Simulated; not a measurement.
Results of a calculation; reference values are marked as such.
All-electron atom: Ca III in [Ne] 3s2 3p4 3d2 (not the ground configuration). Level of theory: scalar-relativistic Kohn-Sham, LDA (Slater exchange, Perdew-Wang correlation), spin-polarised, spherical densities, finite nucleus; open shells are filled with parallel spins first; Fermi nuclear charge, rms radius 3.4776 fm (a radial shooting solver on a logarithmic mesh with Libxc functionals).

Local quantities along the radius. ELF = 1/(1 + alpha^2) is the electron localisation function; alpha = (tau - tau_W)/tau_unif compares the Pauli kinetic energy density with that of the uniform gas (summed over spins). tau is taken from the large components.

```
   r/bohr * ELF (the largest magnitude, 1, reaches the edge; | marks zero)
 0.006289 |                                                      *
 0.007147 |                                                      *
 0.008189 |                                                      *
 0.009307 |                                                      *
  0.01066 |                                                      *
  0.01212 |                                                      *
  0.01377 |                                                      *
  0.01578 |                                                      *
  0.01793 |                                                      *
  0.02055 |                                                      *
  0.02335 |                                                      *
  0.02654 |                                                      *
  0.03041 |                                                      *
  0.03456 |                                                      *
   0.0396 |                                                      *
    0.045 |                                                     *
  0.05115 |                                                    *
   0.0586 |                                                   *
   0.0666 |                                               *
  0.07631 |                                        *
  0.08672 |                               *
  0.09936 |                    *
   0.1129 |               *
   0.1283 |             *
    0.147 |                *
   0.1671 |                      *
   0.1915 |                               *
   0.2176 |                                       *
   0.2473 |                                           *
   0.2834 |                                             *
   0.3221 |                                              *
    0.369 |                                            *
   0.4194 |                                     *
   0.4805 |                      *
   0.5461 |          *
   0.6206 |      *
    0.711 |          *
   0.8081 |                       *
   0.9259 |                                     *
    1.052 |                                          *
    1.196 |                                           *
     1.37 |                                         *
    1.557 |                                     *
    1.784 |                             *
    2.028 |                   *
    2.305 |          *
    2.641 |    *
    3.001 | *
    3.438 |*
    3.908 *
    4.477 *
    5.089 *
    5.783 *
    6.626 *
```

On this mesh the ELF has minima near r = 0.13, 0.62 bohr, which separate the shells, and maxima near 0.32 (0.85), 1.2 (0.80).

Time and hardware: the calculation behind this took 0.19 s of wall time on one thread of Arm Neoverse N1. The host was shared with other jobs.
